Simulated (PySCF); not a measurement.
**InAt: frontier orbitals**

M06-2X at R = 2.881 Å; PySCF, scalar-relativistic core potentials, basis sets In def2-SVP with ECP28, At def2-SVP with ECP60. State: ¹Σ⁺ (singlet), closed shell. Only the outer orbitals are listed, counted within each symmetry, core potentials removing the inner ones.

```
orbital  occ.  ε (eV)  on In (%)            main shells (%)
     7σ     2  -22.29          5                    94 At s
     8σ     2  -10.97         70           69 In s, 29 At p
     5π     2   -7.80          5                    95 At p
     5π     2   -7.80          5                    95 At p
     9σ     2   -7.38         47  53 At p, 28 In s, 18 In p
     6π     0   -1.30         96                    96 In p
     6π     0   -1.30         96                    96 In p
    10σ     0    0.26         94           91 In p, 11 At p
```

**Question.** Which are the highest filled and the lowest empty level, where do they sit, and how wide is the gap?

**Answer.** Highest filled 9σ at -7.38 eV (in %: 53 At p, 28 In s, 18 In p); lowest empty 6π at -1.30 eV (in %: 96 In p); the gap at M06-2X is 6.08 eV.

The bond order (Mayer) is 0.93 and the ⟨S²⟩ is 0.000. The charge on In (Mulliken, basis-dependent) is 0.44 and the charge on In (Löwdin, basis-dependent) is 0.24. The dipole moment (positive dipole means In(−)At(+)) is -4.11 D.

These are scalar-relativistic numbers at best; spin–orbit coupling would shift them, the dissociation energy most.
